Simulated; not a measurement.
C4H14In2O2⁺, that is (H2In-mu-OEt)2 with one electron fewer. Total charge 1; doublet. Geometry PBE-D4/def2-SVP, that of the neutral singlet; atoms count from 1.

```csv
atom,x (Å),y (Å),z (Å)
In1,1.777,0.103,-0.209
H2,2.882,-1.096,-0.775
H3,1.884,1.736,0.372
O4,0.369,-0.943,1.129
C5,0.185,-0.486,2.465
C6,-0.668,-1.460,3.266
In7,-1.378,-1.133,-0.205
H8,-1.379,-2.750,-0.807
H9,-2.568,0.000,0.357
O10,-0.003,-0.003,-1.507
C11,-0.450,1.159,-2.196
C12,0.599,1.645,-3.188
H13,1.183,-0.383,2.952
H14,-0.281,0.530,2.485
H15,-1.686,-1.550,2.829
H16,-0.788,-1.118,4.313
H17,-0.208,-2.468,3.276
H18,-1.390,0.914,-2.745
H19,-0.706,1.981,-1.482
H20,0.240,2.534,-3.745
H21,1.535,1.939,-2.666
H22,0.848,0.849,-3.918
```

In the def2 sets In takes a core potential; there is no spin–orbit coupling.

(1) Estimate the Mulliken populations from the PBE0/def2-TZVP orbitals of the program.

(2) Where does the spin sit?

(3) And the Mayer bond orders between heavy atoms (over 0.3)?

## Answers

(1) 
| atom | charge (e) | spin (α − β) |
| --- | --- | --- |
| In1 | 0.63 | -0.01 |
| H2 | 0.02 | 0.08 |
| H3 | 0.04 | 0.16 |
| O4 | -0.53 | 0.20 |
| C5 | -0.07 | 0.00 |
| C6 | -0.38 | 0.00 |
| In7 | 0.63 | -0.01 |
| H8 | 0.02 | 0.07 |
| H9 | 0.04 | 0.16 |
| O10 | -0.51 | 0.24 |
| C11 | -0.07 | 0.00 |
| C12 | -0.39 | 0.00 |
| H13 | 0.15 | 0.01 |
| H14 | 0.16 | 0.04 |
| H15 | 0.14 | 0.00 |
| H16 | 0.17 | 0.00 |
| H17 | 0.16 | 0.00 |
| H18 | 0.16 | 0.01 |
| H19 | 0.17 | 0.05 |
| H20 | 0.17 | 0.00 |
| H21 | 0.14 | 0.00 |
| H22 | 0.17 | 0.01 |
Mulliken values depend strongly on the basis.

(2) Summed by element: In -0.02, H 0.58, O 0.44, C 0.01, of 1 unpaired in all. Largest on single atoms: O10 0.24, O4 0.20, H9 0.16.

(3) In1–O4 0.43 (2.21 Å); In1–O10 0.42 (2.20 Å); O4–C5 0.92 (1.42 Å); O4–In7 0.42 (2.21 Å); C5–C6 1.02 (1.52 Å); In7–O10 0.42 (2.21 Å); O10–C11 0.92 (1.42 Å); C11–C12 1.02 (1.52 Å).
